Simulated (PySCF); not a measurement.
Ga2(mu-NH2)2(F)4 (F4Ga2H4N2), SMILES [NH2][Ga]([F])[F].[NH2][Ga]([F])[F] (of the two monomers; the molecule is their bridged dimer), neutral, multiplicity 1. Atoms are numbered in the order given.

```xyz
12

Ga     0.0000     0.0000     1.4342
Ga     0.0000     0.0000    -1.4342
N      1.3851     0.0000     0.0000
H      1.9904     0.8245     0.0000
H      1.9904    -0.8245     0.0000
F      0.0000    -1.5231     2.3114
F      0.0000     1.5231     2.3114
N     -1.3851     0.0000     0.0000
H     -1.9904     0.8245     0.0000
H     -1.9904    -0.8245     0.0000
F      0.0000    -1.5231    -2.3114
F      0.0000     1.5231    -2.3114
```
Charge 0, spin multiplicity 1.

The structure is a stationary point at B3LYP-D3(BJ)/def2-SVP. The isomer is the one that the SMILES or the coordinates give; other isomers of the formula were not compared. The values are those of a single conformer.

Calculation: r2SCAN/def2-SVP (PySCF).

ESP charges are fitted to the potential on shells at 1.4 to 2.0 van der Waals radii. Atomic charges (e):

```tsv
atom	Löwdin	ESP fit	meta-Löwdin	IAO	Mulliken
Ga1	0.23	1.00	0.99	1.20	0.88
Ga2	0.23	1.00	0.99	1.20	0.88
N3	-0.05	-0.87	-0.57	-0.74	-0.47
H4	0.12	0.36	0.25	0.29	0.19
H5	0.12	0.36	0.25	0.29	0.19
F6	-0.21	-0.43	-0.46	-0.52	-0.40
F7	-0.21	-0.43	-0.46	-0.52	-0.40
N8	-0.05	-0.87	-0.57	-0.74	-0.47
H9	0.12	0.36	0.25	0.29	0.19
H10	0.12	0.36	0.25	0.29	0.19
F11	-0.21	-0.43	-0.46	-0.52	-0.40
F12	-0.21	-0.43	-0.46	-0.52	-0.40
```
